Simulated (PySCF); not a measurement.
**Computed structure and properties of Pb(ox)**

System: Pb(ox) (singlet); start: template (C2v). Method: PySCF 2.14.0, RKS PBE0, Pb def2-SVP with ECP60, O def2-SVP, C def2-SVP; non-relativistic Hamiltonian with scalar-relativistic core potentials where named; density fitting; no spin-orbit coupling.

Input of the relaxation:

```python
mol = gto.M(atom='''
Pb     0.00000     0.00000    -0.94102
O      1.33000    -0.00000     1.09268
O     -1.33000     0.00000     1.09268
C      0.78000    -0.00000     2.24268
C     -0.78000     0.00000     2.24268
O      1.35000    -0.00000     3.34268
O     -1.35000     0.00000     3.34268''',
    basis={'Pb': 'def2-SVP', 'O': 'def2-SVP', 'C': 'def2-SVP'},
    ecp={'Pb': 'def2-SVP'},
    charge=0, spin=0)
mf = dft.RKS(mol, xc='PBE0')
mf.grids.atom_grid = (50, 194)
mf = mf.density_fit()  # fitting sets: Pb def2-universal-JKFIT, O def2-universal-JKFIT, C def2-universal-JKFIT
mf.conv_tol = 1e-08; mf.max_cycle = 55
mf.kernel(dm0)  # dm0: converged density of the start geometry
# quasi-Newton relaxation in Cartesian coordinates to a largest gradient under 0.00045 Eh/bohr, steps kept in the point group
```

Run from Python with OMP_NUM_THREADS=2; the lines above give its settings. Where DIIS fails, smearing, a level shift and second-order steps follow.
It took 26 s on 2 threads of Arm Neoverse V1, on a shared host, from the converged density of the start.

Course of the relaxation:

| step | energy above end (eV) | largest force component within the symmetry (eV/Å) |
| --- | --- | --- |
| 0 | 1.2154 | 4.357 |
| 1 | 0.3111 | 3.066 |
| 2 | 0.0871 | 1.775 |
| 3 | 0.0048 | 0.408 |
| 4 | 0.0002 | 0.085 |
| 5 | 0.0000 | 0.019 |
| 6 | 0.0000 | 0.005 |

Relaxed geometry (C2v):

```xyz
7

Pb    0.0000    0.0000   -0.6302
O     1.3579    0.0000    1.0307
O    -1.3579    0.0000    1.0307
C     0.7831    0.0000    2.2309
C    -0.7831    0.0000    2.2309
O     1.3917    0.0000    3.2611
O    -1.3917    0.0000    3.2611
```

| contact | Å |
| --- | --- |
| Pb1–O2 (ox) | 2.145 |

On the finer grid (75, 302):

```json
{
  "HOMO": "-7.16 eV",
  "LUMO": "-3.64 eV",
  "Dipole about the centre of mass": "9.64 D",
  "Set of Mulliken populations of Pb1 outside the core potential": "s 3.93, p 7.01, d 10.10",
  "D3(BJ) dispersion energy (not in the energies)": "-0.173 eV"
}
```

```json
{"atom": "Pb1", "Mulliken (e)": "0.96", "Löwdin (e)": "0.79", "spin (e)": "0.00"}
{"atom": "O2", "Mulliken (e)": "-0.49", "Löwdin (e)": "-0.28", "spin (e)": "0.00"}
{"atom": "O3", "Mulliken (e)": "-0.49", "Löwdin (e)": "-0.28", "spin (e)": "0.00"}
{"atom": "C4", "Mulliken (e)": "0.19", "Löwdin (e)": "0.01", "spin (e)": "0.00"}
{"atom": "C5", "Mulliken (e)": "0.19", "Löwdin (e)": "0.01", "spin (e)": "0.00"}
{"atom": "O6", "Mulliken (e)": "-0.19", "Löwdin (e)": "-0.13", "spin (e)": "0.00"}
{"atom": "O7", "Mulliken (e)": "-0.19", "Löwdin (e)": "-0.13", "spin (e)": "0.00"}
```

On the grid (50, 194), as all that follows. Harmonic modes: a minimum; lowest 87 cm⁻¹ (negative: unstable), highest 1905 cm⁻¹, zero-point energy 0.718 eV.

Rigid scan of ox along the line from its metal:

```csv
distance to the donors' midpoint (Å),energy (eV)
1.36,1.345
1.46,0.545
1.56,0.124
1.66,0.000
1.76,0.104
1.86,0.373
1.96,0.756
2.11,1.456
```

One start shape was tried, so this needn't be the lowest isomer.
